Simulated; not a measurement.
Results of a calculation; reference values are marked as such.
Correlation energies from several functionals, in hartree. Species: Kr [Kr]; Mc [Rn] 5f14 6d10 7s2 7p3; He [He]. Level of theory: non-relativistic Kohn-Sham, LDA (Slater exchange, Perdew-Wang correlation), spin-polarised, spherical densities, point nucleus (a radial shooting solver on a logarithmic mesh with Libxc functionals). Every spin shell is full or empty, so the densities are truly spherical. Functionals are evaluated on that one density, not self-consistently.

| functional | Kr | Mc | He |
|---|---|---|---|
| PW92 | -3.2683 | -12.518 | -0.11108 |
| VWN5 | -3.2829 | -12.566 | -0.11146 |
| PZ | -3.2664 | -12.535 | -0.11091 |
| Wigner | -1.9084 | -6.1793 | -0.095367 |
| Chachiyo | -3.2207 | -12.395 | -0.10805 |
| PBE | -1.7625 | -7.6173 | -0.041053 |
| revTPSS | -1.7933 | -7.6621 | -0.045428 |
| r2SCAN | -1.7741 | -7.6740 | -0.037642 |
| B95 | -2.1110 | -9.5411 | -0.041410 |
| Tao-Mo | -1.6838 | -7.4842 | -0.028567 |

Time and hardware: 3 timed runs behind this took 0.07 to 0.31 s of wall time each, on one thread (processor not recorded).
